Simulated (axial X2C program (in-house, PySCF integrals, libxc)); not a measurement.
Testing model relations on FrF⁻

A bond curve at the PBE0 level, two-component, was computed with an in-house all-electron X2C program for linear molecules (integrals from PySCF) (basis Fr dyall-av2z [14s16p10d5f], F dyall-av2z [6s5p2d] (cores contracted in-house)) for the state Ω = 1/2 (⟨Sz⟩ = 0.50, ⟨Lz⟩ = 0.00 at PBE0). Its fit gives Re = 2.5115 Å, ωe = 282.2 cm⁻¹, ωexe = 1.8 cm⁻¹ and αe = 1.230e-03 cm⁻¹; the masses are 223.0197 and 18.9984 u. Two-component means X2C with spin–orbit coupling and atomic mean-field Coulomb and Gaunt terms.

Q: Find the reduced mass, Be and the force constant.

A: From the PBE0 values: μ = 17.5070 u. Be = 16.8576/(μ Re²) = 0.1527 cm⁻¹. k = 5.8918×10⁻⁷ μ ωe² = 0.821 mdyn/Å.

Q: A Morse curve ties αe to the other constants (Pekeris). How well does that hold?

A: αe(Morse) = 6Be²/ωe × (√(ωexe/Be) − 1) = 1.206e-03 cm⁻¹; the PBE0 curve gives 1.230e-03 cm⁻¹, a ratio of 0.98.

Q: Estimate the centrifugal constant by the Kratzer relation.

A: D = 4Be³/ωe² = 1.79e-07 cm⁻¹.

Q: Estimate De from a Morse curve and compare with the computed well depth of 1.936 eV to Fr + F-.

A: De(Morse) = ωe²/(4ωexe) = 1.371 eV against 1.936 eV computed, a ratio of 0.71. The extrapolation falls short: long-range attraction (ionic or ion–induced dipole) or a change of character along the curve can cause this.

Q: Where do the fundamental and the first overtone lie?

A: ν(1←0) = ωe − 2ωexe = 278.6 cm⁻¹; ν(2←0) = 2ωe − 6ωexe = 553.6 cm⁻¹.

One determinant describes the state; a PBE0 search over occupations chose it and may have missed a lower one. De is counted from the lowest determinant-based energies of the atoms at the same level, without counterpoise correction. Density functionals use the spin component along the axis (collinear). Other states lie close and PBE0, whose exact exchange favours high spin, may order them wrongly; the determinant shown need not be the ground state. The nearest other 2c determinant of the search, Ω = 3/2, lies 0.38 eV up at the distance of the search. The highest occupied level of some functionals is positive through self-interaction error; at Hartree–Fock it is bound.

Timing: the run behind this (2 atoms in its input) needed 12 s of wall time on one thread (processor not recorded).
